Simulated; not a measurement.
Someone meant to run PBE/cc-pVDZ run with an electronic-structure code on H₂N, charge -1, singlet, at a GFN2-xTB geometry (a gas-phase anion, which may not be bound at this level).

The program was given this input:
Input:
```yaml
crystal:
  periodic: [false, false, false]
  atoms:
    - {symbol: N, position_ang: [-0.00186075, 0.10526655, 0.10524874]}
    - {symbol: H, position_ang: [0.81703017, -0.33632412, -0.38615523]}
    - {symbol: H, position_ang: [-0.80400491, -0.40054172, -0.35058595]}
basis:
  gaussian:
    orbitals: cc-pVDZ
hamiltonian:
  xc: pbe
total_charge: -1
magnetization: {spin_polarized: true, initial_magnetization: 2}
```

The log (banner, timings and long lists left out):

```
Functional definition: PBE
226 factors; integrals over basis functions are off by at most 1.6e-3 eV
mean field evaluation 1: about -1513.7390 eV, gradient 1.4e1 eV
mean field evaluation 2: about -1512.8594 eV, gradient 2.0e1 eV
mean field evaluation 4: about -1514.6083 eV, gradient 8.4e-2 eV
mean field evaluation 8: about -1514.6018 eV, gradient 5.2e-4 eV
a density is far from that of the atoms, so the factors are made again for it
244 factors; integrals over basis functions are off by at most 1.2e-3 eV
mean field evaluation 16: about -1514.6016 eV, gradient 1.1e-3 eV
mean field -1514.60158130 eV, -55.6605814790 hartree, gradient 1.9e-5 eV, S^2 2.001988; 0 other end points of the search recorded, 0 dependent functions left out
reference -1514.60159996 eV, -55.6605821648 hartree; 6, 4 occupied and 18, 20 virtual orbitals, 244 factors
Total energy: -1514.60159996 eV, -55.6605821648 hartree
```

**Question.** Diagnose this run.

**Answer.** 2 unpaired electrons were typed, another state of the same parity. The run ends without an error, but with the wrong result: -55.66058 Eh against -55.76637 Eh for the correct input (66.4 kcal/mol). Signs: <S^2> 2.00 in place of 0.00. Mend: 0.
```diff
 total_charge: -1
-magnetization: {spin_polarized: true, initial_magnetization: 2}
```
